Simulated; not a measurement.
Results of a calculation; reference values are marked as such.
Species: Th3+. Configuration: [Rn] 5f1. Code: a radial shooting solver on a logarithmic mesh with Libxc functionals. Model: scalar-relativistic Kohn-Sham, PBEsol, spin-polarised, spherical densities, point nucleus; open shells are filled with parallel spins first (spin-orbit coupling, left out, can overturn this in heavy ions).

Unscreened Slater integrals over Kohn-Sham orbitals (cm^-1). They are taken over the spin-up orbitals.

| integral | value |
|---|---|
| F0(5f,5f) | 127340 |
| F2(5f,5f) | 62509 |
| F4(5f,5f) | 40277 |
| F6(5f,5f) | 29346 |
| F0(5f,6p) | 113300 |
| F2(5f,6p) | 54252 |
| G2(5f,6p) | 41354 |
| G4(5f,6p) | 29753 |
| F0(5f,6s) | 126940 |
| G3(5f,6s) | 44243 |
| F0(5f,5d) | 154860 |
| F2(5f,5d) | 68834 |
| F4(5f,5d) | 42936 |
| G1(5f,5d) | 77918 |
| G3(5f,5d) | 47719 |
| G5(5f,5d) | 33875 |
| F0(6p,6p) | 105800 |
| F2(6p,6p) | 58194 |
| F0(6p,6s) | 114810 |
| G1(6p,6s) | 72309 |
| F0(6p,5d) | 128530 |
| F2(6p,5d) | 43465 |
| G1(6p,5d) | 13442 |
| G3(6p,5d) | 12694 |
| F0(6s,6s) | 127970 |
| F0(6s,5d) | 150340 |
| G2(6s,5d) | 26995 |
| F0(5d,5d) | 211560 |
| F2(5d,5d) | 112190 |
| F4(5d,5d) | 76261 |

Derived for the open shells (J is the average intra-shell exchange parameter used in DFT+U). 5f: F4/F2 = 0.644, F6/F2 = 0.469, J = (286 F2 + 195 F4 + 250 F6)/6435 = 5139 cm^-1.

The run behind this took 0.44 s on one thread (processor not recorded).
